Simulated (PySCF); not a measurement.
C₇H₅FOS.
Atom-mapped SMILES: `[CH2:1]=[CH:2][c:3]1[s:4][cH:5][cH:6][c:7](=[O:8])[c:9]1[F:10]`

NICS = −σ at a ghost point: NICS(0) at the centroid of the ring atoms, NICS(1) 1 Å to either side along the normal of their mean plane, zz for the tensor component along that normal. Level: GIAO PBE0/pcSseg-1 (PySCF, non-relativistic, gas phase) on the GFN2-xTB geometry, one conformer.

Ring bond lengths (Å), with Mayer bond orders in brackets: C3–S4 1.746 (1.06), S4–C5 1.721 (1.14), C5–C6 1.338 (1.68), C6–C7 1.458 (1.12), C7–C9 1.467 (1.02), C9–C3 1.359 (1.48).

**Question.** Give the NICS values of each ring in ppm.

**Answer.** 
| ring | type | NICS(0) | NICS(1), two faces | NICS(1)zz, two faces | rms pucker (Å) | centre to ring atoms, mean (Å) |
| --- | --- | --- | --- | --- | --- | --- |
| C3–S4–C5–C6–C7–C9 | 6-membered ring with S; bonds drawn aromatic by RDKit's count | -2.4 | -4.2 / -4.2 | -5.4 / -5.4 | 0.00 | 1.51 |

**Question.** What can be read from them?

**Answer.** 
- C3–S4–C5–C6–C7–C9: mean NICS(1)zz -5.4 ppm, shielded. That is too small in size for a clear verdict by the NICS criterion.

**Question.** And the bond-length index? HOMA = 1 − mean of α(R − Ropt)² over the ring bonds, with Krygowski's 1993 parameters (CC: Ropt 1.388 Å, α 257.7 Å⁻²; CS: Ropt 1.677 Å, α 94.09 Å⁻²).

**Answer.** 
- C3–S4–C5–C6–C7–C9: HOMA 0.27; the largest term is that of C7–C9, α(R − Ropt)² = 1.61. The geometric and the magnetic index point the same way.

**Question.** List the ring angles and the Hirshfeld charges of the ring atoms.

**Answer.** 
- C3–S4–C5–C6–C7–C9: C3 121.1° (-0.029 e), S4 102.8° (+0.131 e), C5 126.1° (-0.045 e), C6 125.5° (-0.063 e), C7 115.5° (+0.104 e), C9 129.0° (+0.074 e); sum 720.0° against 720° for a flat convex ring.

Shape of the structure used: `[CH2:1]=[CH:2][c:3]1[s:4][cH:5][cH:6][c:7](=[O:8])[c:9]1[F:10]`: C1–C2–C3–S4 0°.

The PBE0/pcSseg-1 NMR shielding run behind this (15 atoms in its input) needed 96 s of wall time on one thread (processor not recorded).
